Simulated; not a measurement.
C₂₃⁻, 23 atoms. Hardware: 2 threads of AMD EPYC 7R13 on a shared host and a share (18 GiB) of an NVIDIA H100 80GB HBM3.

Correlated methods freeze 23 core orbitals. Single mean-field runs in def2-TZVP are fitted with def2-universal-jkfit.

Task: How many basis functions does each of these runs have, and roughly what does it cost? RPA@PBE/def2-SVP, charge -1 doublet, energy, from earlier orbitals; PBE0-D4/def2-TZVP, charge -1 doublet, energy, from earlier orbitals; PBE-D4/def2-SVP, charge -1 doublet, energy, from earlier orbitals; B3LYP-D4/def2-TZVP, charge -1 doublet, energy, from earlier orbitals; r2SCAN-D4/def2-TZVP, charge -1 doublet, energy, from earlier orbitals; PBE-D4/def2-TZVP, charge -1 doublet, energy and forces, from earlier orbitals; PBE0-D4/def2-SVP, charge -1 doublet, energy, from earlier orbitals; r2SCAN-D4/def2-SVP, charge -1 doublet, relaxation, 13 steps; MP2/def2-SVP, charge -1 doublet, energy, from earlier orbitals; PBE-D4/def2-SVP, charge -1 doublet, energy with a search over starts.

Result: Other jobs shared the machine, so times can vary by a factor of up to 3.

```json
{"run": "MP2/def2-SVP, charge -1 doublet, energy, from earlier orbitals", "functions": "322", "fitting or Cholesky vectors": "3340", "wall time": "7.5 s", "peak host memory (GiB)": "0.89"}
{"run": "PBE0-D4/def2-SVP, charge -1 doublet, energy, from earlier orbitals", "functions": "322", "fitting or Cholesky vectors": "3340", "wall time": "15 s", "peak host memory (GiB)": "0.98"}
{"run": "PBE-D4/def2-SVP, charge -1 doublet, energy, from earlier orbitals", "functions": "322", "fitting or Cholesky vectors": "3634", "wall time": "15 s", "peak host memory (GiB)": "1.2"}
{"run": "RPA@PBE/def2-SVP, charge -1 doublet, energy, from earlier orbitals", "functions": "322", "fitting or Cholesky vectors": "3340", "wall time": "16 s", "peak host memory (GiB)": "1.4"}
{"run": "PBE0-D4/def2-TZVP, charge -1 doublet, energy, from earlier orbitals", "functions": "713", "fitting or Cholesky vectors": "1725", "wall time": "22 s", "peak host memory (GiB)": "1.3"}
{"run": "B3LYP-D4/def2-TZVP, charge -1 doublet, energy, from earlier orbitals", "functions": "713", "fitting or Cholesky vectors": "1725", "wall time": "31 s", "peak host memory (GiB)": "1.3"}
{"run": "PBE-D4/def2-TZVP, charge -1 doublet, energy and forces, from earlier orbitals", "functions": "713", "fitting or Cholesky vectors": "1725", "wall time": "37 s", "peak host memory (GiB)": "1.3"}
{"run": "r2SCAN-D4/def2-TZVP, charge -1 doublet, energy, from earlier orbitals", "functions": "713", "fitting or Cholesky vectors": "1725", "wall time": "45 s", "peak host memory (GiB)": "1.4"}
{"run": "r2SCAN-D4/def2-SVP, charge -1 doublet, relaxation, 13 steps", "functions": "322", "fitting or Cholesky vectors": "3634", "wall time": "2.1 min", "peak host memory (GiB)": "1.4"}
{"run": "PBE-D4/def2-SVP, charge -1 doublet, energy with a search over starts", "functions": "322", "fitting or Cholesky vectors": "3634", "wall time": "2.8 min", "peak host memory (GiB)": "1.2"}
```
